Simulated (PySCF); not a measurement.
Finite-field polarisability of Au (gold, neutral)

[Xe] 4f14 5d10 6s1, 2S determinant. Calculation: PySCF 2.14, in aug-cc-pwCVDZ-PP with ECP60MDF; a scalar-relativistic core potential. Frozen: 5s2 5p6. Energy changes in a uniform field (μhartree):

```tsv
axis	F (au)	HF	MP2	CCSD	CCSD(T)
x	0.002	-98.528	-52.121	-74.256	-72.487
x	0.004	-394.407	-208.748	-297.200	-290.116
```

(1) Derive α along x at CCSD(T) from the two fields.

(2) And the mean polarisability at each level?

A double-zeta set is small for polarisabilities.

Results:

(1) With ΔE = −αF²/2 − γF⁴/24, α = −(16 ΔE(F) − ΔE(2F))/(6F²) = 36.24 bohr³.

(2) HF 49.25, MP2 26.05, CCSD 37.12, CCSD(T) 36.24 bohr³. Reference: 36 ± 3 bohr³ (recommended; Schwerdtfeger and Nagle, table of static dipole polarizabilities (2023 update)).
